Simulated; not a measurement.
Sg+, 105 electrons, occupied as [Rn] 5f14 7s2 6d(up 2, down 1) (spins set by hand, not the high-spin state). Calculated with a radial shooting solver on a logarithmic mesh with Libxc functionals: scalar-relativistic Kohn-Sham, LDA (Slater exchange, Perdew-Wang correlation), spin-polarised, spherical densities, finite nucleus; Fermi nuclear charge, rms radius 5.97 fm (estimated from 0.836 A^(1/3) + 0.57 fm).

Normalised radial functions P(r) = r R(r), r in bohr:

r,6d down
0.001206,0.0000
0.001648,0.0001
0.002251,0.0001
0.003076,0.0003
0.004202,0.0007
0.00574,0.0015
0.007842,0.0034
0.01071,0.0072
0.01475,0.0154
0.02016,0.0306
0.02754,0.0572
0.03762,0.0969
0.05139,0.1427
0.07021,0.1675
0.09592,0.1246
0.131,-0.0144
0.179,-0.1838
0.2446,-0.2095
0.3341,0.0139
0.4565,0.2968
0.6236,0.2839
0.8519,-0.0931
1.164,-0.5335
1.59,-0.7452
2.172,-0.6795
2.968,-0.4591
4.054,-0.2274
5.539,-0.0754
7.566,-0.0147

6d down: eigenvalue -11.857 eV, 3 radial nodes at r = 0.128, 0.329, 0.800 bohr, <r> = 2.16 bohr, 90 % of the charge inside 3.32 bohr.

Time and hardware: the calculation behind this took 0.37 s (wall time) on one thread (processor not recorded).
